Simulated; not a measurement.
Input (BHLYP/def2-TZVPD):

Input:
```yaml
crystal:
  periodic: [false, false, false]
  atoms:
    - {symbol: Ba, position_ang: [-0.00000000, -0.00000000, -0.28999881]}
    - {symbol: F, position_ang: [0.00000000, 0.00000000, 1.80443702]}
basis:
  gaussian:
    orbitals: def2-TZVPD
hamiltonian:
  xc: {name: BHLYP}
total_charge: 1
magnetization: {spin_polarized: true, initial_magnetization: 2}
```

End of the output:

```
WARN dft: RAYON_NUM_THREADS=1 ignored (pool sized by the plan → 1); use --threads N
Functional definition: BHLYP
integrals: 0.02 GiB planned
537 factors; their error is unknown
mean field: 0.22 GiB planned
mean field evaluation 1: about -3378.7583 eV, gradient 7.2e1 eV
mean field evaluation 2: about -3248.6308 eV, gradient 1.9e2 eV
mean field evaluation 4: about -3398.2073 eV, gradient 5.9e0 eV
mean field evaluation 8: about -3398.4035 eV, gradient 1.1e-1 eV
mean field evaluation 16: about -3398.4312 eV, gradient 3.3e-4 eV
mean field evaluation 32: about -3398.4312 eV, gradient 2.2e-5 eV
mean field -3398.43118975 eV, -124.8900426838 hartree, gradient 2.2e-5 eV, S^2 2.003486; 2 other end points of the search recorded, 0 dependent functions left out
reference -3398.43132005 eV, -124.8900474724 hartree; 10, 8 occupied and 70, 72 virtual orbitals, 537 factors
Total energy: -3398.43132005 eV, -124.8900474724 hartree
```
